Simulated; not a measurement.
Reactions of C₂H₇B₂Cl, SMILES `BCB(C)Cl`.

Calculated with an electronic-structure code (gas phase, PBE0-D4/def2-TZVP geometries, no zero-point term in ΔE). CCSD(T)/CBS is the MP2 limit (def2-TZVPP, def2-QZVPP) plus CCSD(T) − MP2 in def2-TZVPP, frozen cores. This one scheme is used for every species, atoms too. DFT in def2-TZVPP. No spin–orbit coupling; open shells (•) take unrestricted orbitals. Spin–orbit coupling would lower the free atoms: a little for B, C, Cl. Elements past krypton have def2 core potentials. For Sn outer-core shells are correlated without core-valence functions, so the limit isn't a true one: a few kJ/mol of doubt a bond, and 10 to 20 or more in all where bonds break to atoms. Each species was taken in one conformer, which may not be the lowest.

```json
{"reaction": "`BCB(C)Cl` + `[OH][Sn][Cl]` → `C[O][Sn][Cl]` + `BCBCl`", "HF/CBS(def2) (kJ/mol)": "85", "B2PLYP (kJ/mol)": "92"}
{"reaction": "`BCB(C)Cl` + ethanol → `CCOB(C)Cl` + `BC`", "HF/CBS(def2) (kJ/mol)": "-138", "B2PLYP (kJ/mol)": "-132"}
{"reaction": "`BCB(C)Cl` + `CN[SiH2]Cl` → `BN(C)[SiH2]Cl` + `CB(C)Cl`", "HF/CBS(def2) (kJ/mol)": "-119", "B2PLYP (kJ/mol)": "-125"}
{"reaction": "`BCB(C)Cl` + CH₄ → `BCB(C)C` + HCl", "HF/CBS(def2) (kJ/mol)": "106", "B2PLYP (kJ/mol)": "106"}
{"reaction": "`BCB(C)Cl` + `O[SiH]` → `BCB(C)O` + `[SiH]Cl`", "HF/CBS(def2) (kJ/mol)": "-39", "B2PLYP (kJ/mol)": "-36"}
{"reaction": "`BCB(C)Cl` → 2 B• + 2 C• + Cl• + 7 H•", "HF/CBS(def2) (kJ/mol)": "3568", "B2PLYP (kJ/mol)": "4521"}
{"reaction": "`BCB(C)Cl` → `BBCCCl`", "HF/CBS(def2) (kJ/mol)": "233", "B2PLYP (kJ/mol)": "242"}
{"reaction": "`BCB(C)Cl` + NH₃ → `CB(Cl)CN` + BH₃", "HF/CBS(def2) (kJ/mol)": "95", "B2PLYP (kJ/mol)": "109"}
{"reaction": "`BCB(C)Cl` + `CC(F)CCl` → `BCB(C)F` + `CC(Cl)CCl`", "HF/CBS(def2) (kJ/mol)": "-64", "B2PLYP (kJ/mol)": "-68"}
{"reaction": "`BCB(C)Cl` + H₂ → `CBCl` + `BC`", "HF/CBS(def2) (kJ/mol)": "-30", "B2PLYP (kJ/mol)": "-6"}
```

Task: Give the CCSD(T)/CBS values in the same order. (An estimate is asked.)

Result: the program gave: 99, -127, -124, 101, -34, 4535, 242, 111, -69, 3 kJ/mol.

Largest T1 diagnostic: 0.017, for `C[O][Sn][Cl]`.

Wall times of runs on species here (2 to 15 atoms): PBE0-D4/def2-TZVPP single point (25 runs), 0.05 to 3.7 s each on 2 to 4 threads, plus one NVIDIA H100 GPU for one of the runs; CCSD(T)/def2-TZVPP single point (25 runs), 0.1 s to 15 min each on 2 to 4 threads, plus one NVIDIA H100 GPU for one of the runs. They ran on various AMD EPYC, Arm Neoverse and Intel Xeon processors (where recorded). Some hosts and some GPUs were shared with other jobs. The program was a development build.
